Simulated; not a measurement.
Values are calculated unless marked as measured or tabulated.
The dysprosium ion Dy+, configuration [Xe] 4f10 6s1. Code: a radial shooting solver on a logarithmic mesh with Libxc functionals. Model: scalar-relativistic Kohn-Sham, BLYP, spin-unpolarised, spherical densities, point nucleus.

X-ray form factor f0, the Fourier transform of the density (f0(0) = 65):

sin(theta)/lambda (1/angstrom)  f0 (electrons)
0.05                                    64.044
0.1                                     61.608
0.15                                    58.437
0.2                                     54.989
0.25                                    51.496
0.3                                     48.118
0.4                                     42.071
0.5                                     37.073
0.6                                     32.916
0.8                                     26.380
1                                       21.740
1.25                                    18.015
1.5                                     15.642
2                                       12.093

Timing: the run behind this needed 0.19 s of wall time on one thread (processor not recorded).
